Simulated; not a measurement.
A set of 12 reactions (ligand exchange), with CCSD(T)/CBS values in kJ/mol:

```json
{"reaction": "`CO[SiH2]C` + `N=CF` → `C[SiH2]/N=C/F` + CH₃OH", "ΔE": "38.6"}
{"reaction": "`O[SiH]([SiH3])CCl` + H–F → `O[SiH](F)[SiH3]` + `CCl`", "ΔE": "-146.4"}
{"reaction": "`[NH2][Zn][O][SiH3]` + H₂S → `[NH2][Zn][SH]` + `O[SiH3]`", "ΔE": "-33.1"}
{"reaction": "`F[SiH2]C#C[SiH2]Cl` + `O[SiH](O)F` → `O[SiH](F)O[SiH2]Cl` + `C#C[SiH2]F`", "ΔE": "-86.7"}
{"reaction": "`[SiH3]NC(Cl)=[Se]` + `[OH][Mg][O][SiH3]` → `[SiH3][O][Mg][O][SiH3]` + `NC(Cl)=[Se]`", "ΔE": "-75.8"}
{"reaction": "`C=C[SiH](F)S[SiH2]Cl` + HBr → `C=C[SiH](F)Br` + `S[SiH2]Cl`", "ΔE": "-27.2"}
{"reaction": "`CB[Si](F)(F)F` + HI → `F[Si](F)(F)I` + `BC`", "ΔE": "-87.2"}
{"reaction": "`CCC[SiH2]S` + H₂Se → `S[SiH2][SeH]` + `CCC`", "ΔE": "-66.4"}
{"reaction": "`F[SiH2]I` + HCl → `Cl[SiH2]I` + H–F", "ΔE": "35.6"}
{"reaction": "`[CH3][Sc]([NH2])[O][SiH3]` + HCl → `[CH3][Sc]([Cl])[O][SiH3]` + NH₃", "ΔE": "-120.4"}
{"reaction": "`C=NCS[SiH3]` + `[OH][SnH]([F])[F]` → `[F][SnH]([F])[O][SiH3]` + `C=NCS`", "ΔE": "-41.5"}
{"reaction": "`F[SiH2]C[SiH2]F` + PH₃ → `F[SiH2]P` + `C[SiH2]F`", "ΔE": "-7.8"}
```

Computed with an electronic-structure code on PBE0-D4/def2-TZVP structures; ΔE is electronic, products minus reactants. CCSD(T)/CBS adds triple-zeta CCSD(T) − MP2 to the extrapolated MP2 energy (def2 sets, frozen cores). This one scheme is used for every species. DFT in def2-TZVPP. B3LYP here is the variant with VWN-RPA as its local correlation; programs differ in this. Elements past krypton have def2 core potentials. For Br, I, Mg, Sc, Se, Sn outer-core shells are correlated without core-valence functions, which leaves a few kJ/mol of doubt a bond. Scalar relativity is left out up to krypton. One conformer a species, not always the lowest.

**Question.** Give the mean, mean absolute and largest difference (level minus CCSD(T)/CBS, kJ/mol) for: r2SCAN-D4, PBE0-D4, ωB97X-V, r2SCAN, B3LYP, MP2/def2-TZVPP, CCSD/def2-TZVPP, CCSD(T)/def2-TZVPP, HF/def2-QZVPP, MP2/def2-QZVPP, SCS-MP2/def2-QZVPP, HF/CBS(def2), MP2/CBS(def2), CCSD/CBS(def2). (Estimate.)

**Answer.** Computed: 
```csv
level,mean,mean absolute,largest
r2SCAN-D4,0.0,3.3,7.8
PBE0-D4,1.2,5.9,14.2
ωB97X-V,0.7,2.3,-6.6
r2SCAN,-0.8,3.8,-8.0
B3LYP,-2.1,6.2,-18.3
MP2/def2-TZVPP,1.1,2.6,-6.0
CCSD/def2-TZVPP,1.3,4.0,8.1
CCSD(T)/def2-TZVPP,2.6,3.1,7.9
HF/def2-QZVPP,-9.5,14.5,-35.4
MP2/def2-QZVPP,-0.5,2.8,-11.1
SCS-MP2/def2-QZVPP,-0.9,2.9,-7.4
HF/CBS(def2),-9.6,14.7,-35.7
MP2/CBS(def2),-1.5,3.7,-13.9
CCSD/CBS(def2),-1.4,2.2,-4.8
```

The largest T1 diagnostic in the set is 0.016, for `NC(Cl)=[Se]` (customary mark 0.02).

CCSD(T)/CBS is a level of theory with its own doubt, and the functionals carry their triple-zeta basis error, so these figures describe this set and don't rank the functionals.

Wall times of runs on species here (2 to 15 atoms): PBE0-D4/def2-TZVPP single point (46 runs), 0.15 to 6.5 s each on 2 to 4 threads, plus one NVIDIA H100 GPU for 4 of the runs; wB97X-V/def2-TZVPP single point (46 runs), 0.4 to 13 s each on 2 to 4 threads, plus one NVIDIA H100 GPU for 4 of the runs; CCSD(T)/def2-TZVPP single point (44 runs), 0.25 s to 4.8 min each on 2 to 4 threads, plus one NVIDIA H100 GPU for 7 of the runs; PBE0-D4/def2-TZVP vibrational analysis (43 runs), 1.2 s to 5 min each on 2 to 4 threads, plus one NVIDIA H100 GPU for 3 of the runs. They ran on various AMD EPYC, Arm Neoverse and Intel Xeon processors (where recorded). Some hosts and some GPUs were shared, and the program was a development build.
